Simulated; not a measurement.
Results of a calculation; reference values are marked as such.
Ra, configuration [Rn] 5f0.5 7s0.5 7p1 (fractional occupations, a model configuration). Level of theory: Dirac Kohn-Sham, PBE, spin-unpolarised, spherical densities, finite nucleus; open shells fill j = l - 1/2 first; Fermi nuclear charge, rms radius 5.7211 fm (a radial shooting solver on a logarithmic mesh with Libxc functionals).

Unscreened Slater integrals over Kohn-Sham orbitals (cm^-1). Large and small components are both included.

integral,value
"F0(5f5/2,5f5/2)",8561.8
"F2(5f5/2,5f5/2)",4439.1
"F4(5f5/2,5f5/2)",2974.9
"F0(5f5/2,7p1/2)",11527
"G2(5f5/2,7p1/2)",906.67
"F0(5f5/2,7s1/2)",11776
"G3(5f5/2,7s1/2)",603.30
"F0(5f5/2,6p3/2)",12480
"F2(5f5/2,6p3/2)",1159.6
"G2(5f5/2,6p3/2)",737.15
"G4(5f5/2,6p3/2)",496.88
"F0(7p1/2,7p1/2)",35045
"F0(7p1/2,7s1/2)",38564
"G1(7p1/2,7s1/2)",24262
"F0(7p1/2,6p3/2)",43809
"G2(7p1/2,6p3/2)",2529.6
"F0(7s1/2,7s1/2)",44046
"F0(7s1/2,6p3/2)",53842
"G1(7s1/2,6p3/2)",6199.2
"F0(6p3/2,6p3/2)",91641
"F2(6p3/2,6p3/2)",49986

Time and hardware: the run behind this needed 0.61 s of wall time on one thread (processor not recorded).
